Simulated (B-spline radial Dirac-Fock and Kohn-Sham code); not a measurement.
Z = 90 (thorium), transition energy 500 keV. These are calculated numbers from a radial finite-basis atomic code; the model is a Dirac-Hartree-Slater potential of the neutral atom with a Latter tail (no hole, which puts coefficients of high multipoles low close above an edge), finite nucleus with surface currents. Subshells that would emit electrons below 1 keV are left out.

Q: A pure transition shows α(K) = 0.0270, L1/L2 = 0.835 and L1/L3 = 2.83. What is its multipolarity?
A. M3
B. E3
C. M1
D. E2
E. E1
F. E4
G. M4
H. M2

A: D. For comparison, α(K), L1/L2, L1/L3 are E1 0.0103, 5.54, 9.56; E3 0.0674, 0.404, 2.00; E4 0.160, 0.288, 1.67; M1 0.169, 8.23, 191; M2 0.432, 6.18, 25.7; M3 0.903, 4.48, 5.93; M4 1.86, 3.47, 2.51.
